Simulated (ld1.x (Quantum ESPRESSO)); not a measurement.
## Pseudopotential generation for Li: PAW, PBE, scalar-relativistic.

ld1.x (Quantum ESPRESSO) 7.5 input, shortened:

```
&input
   title='Li', zed=3., rel=1, dft='PBE', iswitch=3,
   config='[He] 2s0.5 2p0.5'
 /
 &inputp
   pseudotype=3, lpaw=.true., tm=.true., lloc=-1, rcloc=1.95,
   nlcc=.false.,
   which_augfun='PSQ', rmatch_augfun=1.45
 /
4
2S  1  0   0.50   0.00  2.05  2.35  0.0
2S  1  0   0.00   3.85  2.05  2.35  0.0
2P  2  1   0.50   0.00  3.45  4.35  0.0
2P  2  1   0.00   0.45  3.45  4.35  0.0
 &test
   configts(1)='2s0.5 2p0.5'
 /
```

All-electron outer shells of the reference configuration (PBE, scalar-relativistic, ld1.x):

```
shell  level (eV)  outermost node (bohr)  outermost maximum (bohr)
   1s      -52.63                      –                      0.36
   2s       -3.14                   0.83                      3.12
   2p       -1.35                      –                      3.86
```

(1) Does the generator finish with these settings?

Answers

(1) No. ld1.x (Quantum ESPRESSO) 7.5 stopped with "new_paw_hamiltonian: negative rho": the spherical valence density built from the smooth waves and the augmentation charge turned negative at some radius.

The run behind this lasted 0.12 s of wall time on one thread (processor not recorded).
